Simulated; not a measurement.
Ionisation ladder of platinum, from Pt XXIII to Pt XLIV. Each ion is in the ground configuration listed by NIST, and IE = E(next ion) - E(this ion). Method: scalar-relativistic Kohn-Sham, PBE, spin-polarised, spherical densities, finite nucleus; open shells are filled with parallel spins first (spin-orbit coupling, left out, can overturn this in heavy ions); Fermi nuclear charge, rms radius 5.427 fm; computed with a radial shooting solver on a logarithmic mesh with Libxc functionals.

species,configuration,E (hartree),"IE, Delta-SCF (eV)",-e(HOMO) (eV),HOMO,<r> HOMO (bohr),"IE, NIST (eV)",kind,error (eV)
Pt XXIII,[Kr] 4d10 4f10,-18210.0821,653.66,630.85,4f down,0.452,660,theory,-6.3
Pt XXIV,[Kr] 4d10 4f9,-18186.0607,700.17,676.84,4f down,0.445,710,theory,-9.8
Pt XXV,[Kr] 4d10 4f8,-18160.3298,747.75,723.90,4f down,0.438,760,theory,-12.3
Pt XXVI,[Kr] 4d10 4f7,-18132.8505,808.64,783.82,4f up,0.429,820,theory,-11.4
Pt XXVII,[Kr] 4d10 4f6,-18103.1336,859.24,833.90,4f up,0.423,870,theory,-10.8
Pt XXVIII,[Kr] 4d10 4f5,-18071.5572,910.89,885.04,4f up,0.417,930,theory,-19.1
Pt XXIX,[Kr] 4d10 4f4,-18038.0827,963.57,937.23,4f up,0.411,980,theory,-16.4
Pt XXX,[Kr] 4d10 4f3,-18002.6723,1017.2,990.43,4f up,0.406,1040,theory,-22.8
Pt XXXI,[Kr] 4d10 4f2,-17965.2892,1071.9,1044.6,4f up,0.400,1090,theory,-18.1
Pt XXXII,[Kr] 4d10 4f1,-17925.8976,1127.5,1099.8,4f up,0.395,1140,theory,-12.5
Pt XXXIII,[Kr] 4d10,-17884.4628,1412.0,1386.1,4d,0.411,1402,theory,+10.0
Pt XXXIV,[Kr] 4d9,-17832.5736,1465.8,1439.7,4d down,0.408,1454,theory,+11.8
Pt XXXV,[Kr] 4d8,-17778.7064,1520.0,1493.7,4d down,0.405,1509,theory,+11.0
Pt XXXVI,[Kr] 4d7,-17722.8460,1574.6,1548.2,4d down,0.402,1567,theory,+7.6
Pt XXXVII,[Kr] 4d6,-17664.9788,1629.5,1603.0,4d down,0.399,1624,theory,+5.5
Pt XXXVIII,[Kr] 4d5,-17605.0942,1699.6,1672.1,4d up,0.396,1680,theory,+19.6
Pt XXXIX,[Kr] 4d4,-17542.6354,1756.6,1729.0,4d up,0.393,1763,theory,-6.4
Pt XL,[Kr] 4d3,-17478.0799,1814.1,1786.2,4d up,0.390,1821,theory,-6.9
Pt XLI,[Kr] 4d2,-17411.4128,1871.9,1843.9,4d up,0.388,1883,theory,-11.1
Pt XLII,[Kr] 4d1,-17342.6214,1930.0,1901.9,4d up,0.385,1941,theory,-11.0
Pt XLIII,[Kr],-17271.6958,2209.8,2182.4,4p,0.385,2171,theory,+38.8
Pt XLIV,[Ar] 3d10 4s2 4p5,-17190.4886,2267.0,2239.8,4p down,0.383,2228,theory,+39.0

Reference values: NIST Atomic Spectra Database (exp. = measured, semi-emp. = semi-empirical, theory = theoretical value adopted there). The ionisation energy per charge of the ion left behind rises most, in proportion, at Pt XXXIII ([Kr] 4d10), from 35.234 to 42.787 eV. Open shells are spherical and high-spin; term and fine-structure splittings are not resolved. Spin-orbit splitting is averaged out at the scalar-relativistic level.

Cost: 23 timed runs behind this needed 0.17 to 0.23 s of wall time each (median 0.2 s), on one thread (processor not recorded).
